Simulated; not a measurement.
Isolated molecules relaxed with PBE0-D4/def2-TZVP; ΔE leaves out vibrations. CCSD(T)/CBS is the MP2 limit (def2-TZVPP, def2-QZVPP) plus CCSD(T) − MP2 in def2-TZVPP, frozen cores. Functionals use def2-TZVPP. One conformer a species, not always the lowest.

Consider the ligand exchange at the Si–C bond: `FCC[SiH2]Cl` + `[SiH3]S` → `[SiH3]S[SiH2]Cl` + `CCF`.

Question: Is it downhill or uphill in electronic energy at CCSD(T)/CBS, and by how much? (Estimate.)

Answer: the program gave: Downhill: ΔE = -17.2 kcal/mol.

Question: What do these levels give: ωB97M-V, MP2/def2-TZVPP, SCS-MP2/def2-TZVPP, HF/def2-QZVPP, MP2/def2-QZVPP, SCS-MP2/def2-QZVPP? (An estimate is asked.)

Answer: Computed: ωB97M-V -16.6, MP2/def2-TZVPP -17.7, SCS-MP2/def2-TZVPP -16.9, HF/def2-QZVPP -16.3, MP2/def2-QZVPP -18.3, SCS-MP2/def2-QZVPP -17.5 kcal/mol.

Largest T1 diagnostic among the species: 0.011.

The D4 term adds −1.0 kcal/mol with B3LYP and −0.5 kcal/mol with PBE0; it sums over pairs of atoms, weighted by their polarisabilities, and B3LYP, whose exchange is more repulsive, gets the larger term.

B3LYP here is the variant with VWN-RPA as its local correlation; programs differ in this.

Wall-clock times of runs on species here (6 to 11 atoms): PBE0-D4/def2-TZVPP single point (4 runs), 1.6 to 5.5 s each; CCSD(T)/def2-TZVPP single point (4 runs), 8 s to 4.9 min each. They ran on 2 to 4 threads of Arm Neoverse N1 (where recorded). Some hosts were shared with other jobs. The program was a development build.
